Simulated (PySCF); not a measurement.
**Electron correlation in Sn (tin, neutral)**

[Kr] 4d10 5s2 5p1 6s1, high-spin 3P determinant (an excited configuration). Calculation: PySCF 2.14, in aug-cc-pVTZ-PP with one added diffuse shell each of d, f type with ECP28MDF (6s5p5d3f, 67 functions); scalar relativity through the core potential. Frozen: 4s2 4p6 4d10; 4 electrons correlated.

```tsv
level	correlation energy (mhartree)
CCSD	-52.45
(T)	-1.49
CCSD(T)	-53.94
```

Diagnostics: T1 = 0.018, D1 = 0.0449, largest double amplitude 0.085.

Task: Is a single reference adequate?

Result: Mostly. T1 lies below 0.03, but a double amplitude of this size points to a near-degeneracy that CCSD handles and MP2 describes poorly.
